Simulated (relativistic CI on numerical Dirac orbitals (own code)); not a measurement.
## Inner-shell lines of Tb50+

Computed by Dirac-Coulomb-Breit CI, separate exchange-only KLI orbitals for each configuration, model QED (radiative potential, 1s self-energy scaled to tabulated hydrogen-like ionisation energies), valence Slater integrals scaled by 0.85 (own radial code, finite nucleus).

Configuration list (outside the closed core 1s2 2p6): 2s2 3s2 3p3, 2s 3s2 3p4, 2s 3s2 3p3 4p, 2s 3s 3p4 4p, 2s2 3s 3p4, 2s 3s 3p5. Levels of other configurations are missing.

The table holds the strongest lines. The upper levels have an inner-shell vacancy. Auger decay, open to those above the ionisation limit, is not computed, and radiative decays to configurations outside the model are missing too. Absolute energies can be off by a few tenths of a per cent, and at this charge the scaling can make term splittings too narrow, so close lines can change order. LS names give the leading component, which can be well under half, for lower levels too. Brackets number the levels in order of energy.

| λ (Å) | Upper | Lower | A (s⁻¹) | gA (s⁻¹) |
| --- | --- | --- | --- | --- |
| 1.66818 | 2s 3s2 3p4 4P_5/2 [14] | 2s2 3s2 3p3 2D°_5/2 [3] | 1.27e+14 | 7.62e+14 |
| 1.66706 | 2s 3s2 3p4 2D_5/2 [19] | 2s2 3s2 3p3 2P°_3/2 [8] | 1.93e+14 | 1.16e+15 |
| 1.6669 | 2s 3s2 3p4 2S_1/2 [16] | 2s2 3s2 3p3 2P°_1/2 [4] | 2.92e+14 | 5.84e+14 |
| 1.66689 | 2s 3s2 3p4 2P_3/2 [15] | 2s2 3s2 3p3 2D°_5/2 [3] | 2.46e+14 | 9.84e+14 |
| 1.66612 | 2s 3s2 3p4 4P_5/2 [14] | 2s2 3s2 3p3 4S°_3/2 [2] | 1.53e+14 | 9.18e+14 |
| 1.62825 | 2s 3s 3p5 2P°_3/2 [22] | 2s2 3s 3p4 2S_1/2 [6] | 1.47e+14 | 5.87e+14 |
| 1.62608 | 2s 3s2 3p4 2D_3/2 [20] | 2s2 3s2 3p3 2P°_1/2 [4] | 1.46e+14 | 5.83e+14 |
| 1.62515 | 2s 3s2 3p4 2P_3/2 [15] | 2s2 3s2 3p3 2P°_3/2 [1] | 4.34e+14 | 1.74e+15 |
| 1.62502 | 2s 3s 3p5 4P°_5/2 [21] | 2s2 3s 3p4 4P_5/2 [5] | 2.31e+14 | 1.39e+15 |
| 1.62425 | 2s 3s2 3p4 2D_5/2 [19] | 2s2 3s2 3p3 2D°_5/2 [3] | 2.20e+14 | 1.32e+15 |
| 1.62401 | 2s 3s2 3p4 4P_3/2 [17] | 2s2 3s2 3p3 4S°_3/2 [2] | 1.91e+14 | 7.63e+14 |
| 1.62351 | 2s 3s2 3p4 2D_3/2 [20] | 2s2 3s2 3p3 2D°_5/2 [3] | 3.07e+14 | 1.23e+15 |
| 1.62325 | 2s 3s 3p5 2P°_3/2 [27] | 2s2 3s 3p4 2D_5/2 [10] | 3.36e+14 | 1.34e+15 |
| 1.62298 | 2s 3s2 3p4 2P_1/2 [18] | 2s2 3s2 3p3 4S°_3/2 [2] | 3.59e+14 | 7.18e+14 |
| 1.62217 | 2s 3s 3p5 2P°_3/2 [22] | 2s2 3s 3p4 4P_5/2 [5] | 3.11e+14 | 1.24e+15 |
| 1.27983 | 2s 3s 3p4 4p 4P°_5/2 [85] | 2s2 3s 3p4 4P_5/2 [5] | 1.14e+14 | 6.83e+14 |
| 1.27911 | 2s 3s 3p4 4p 4D°_7/2 [89] | 2s2 3s 3p4 4P_5/2 [5] | 7.37e+13 | 5.89e+14 |
| 1.27876 | 2s 3s2 3p3 4p 2D_5/2 [36] | 2s2 3s2 3p3 2P°_3/2 [1] | 1.26e+14 | 7.55e+14 |
| 1.27823 | 2s 3s2 3p3 4p 2D_5/2 [60] | 2s2 3s2 3p3 2D°_5/2 [3] | 9.77e+13 | 5.86e+14 |
| 1.27808 | 2s 3s2 3p3 4p 2F_7/2 [61] | 2s2 3s2 3p3 2D°_5/2 [3] | 9.14e+13 | 7.31e+14 |

The run behind this took 0.4 s of wall time on one thread (processor not recorded).
